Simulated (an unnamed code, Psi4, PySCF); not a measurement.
trifluoromethane (CHF3), singlet, at a GFN2-xTB geometry. Base run: CCSD(T)/STO-3G run with PySCF.

Input for PySCF:
```python
from pyscf import gto, scf, cc

mol = gto.M(
    atom='''
C     0.001846    0.001479    0.337026
H     0.007891    0.006322    1.440843
F     0.027274    1.242683   -0.133867
F     1.061987   -0.646440   -0.131245
F    -1.091368   -0.597932   -0.119665
''',
    basis='sto-3g',
    charge=0,
    spin=0,
    verbose=4,
)

mf = scf.RHF(mol)
mf.kernel()

mycc = cc.CCSD(mf)
mycc.kernel()
et = mycc.ccsd_t()
print('E(CCSD(T)) = %.10f' % (mycc.e_tot + et))
```

The same geometry, method and basis name were run in the unnamed code and Psi4 and PySCF, at each program's defaults and at the settings that a row names. The base is PySCF at its defaults. Differences at the defaults can come from grids, fitting, cores and function types together.

```
code and settings                                                                 ΔE vs base (mEh)  basis functions      E (Eh)  SCF cycles
--------------------------------------------------------------------------------  ----------------  ---------------  ----------  ----------
PySCF, defaults (exact integrals, spherical functions, all electrons correlated)             0.000               21  -332.21636           8
Psi4, defaults (exact integrals, spherical functions, all electrons correlated)              0.000               21  -332.21636           9
unnamed code, defaults (factorised integrals, spherical functions, frozen core)                    0.445               21  -332.21592           -
PySCF, frozen core                                                                           0.440               21  -332.21592           8
Psi4, exact integrals, spherical functions, frozen core                                      0.440               21  -332.21592           9
unnamed code, high accuracy, frozen core                                                           0.439               21  -332.21592           -
```
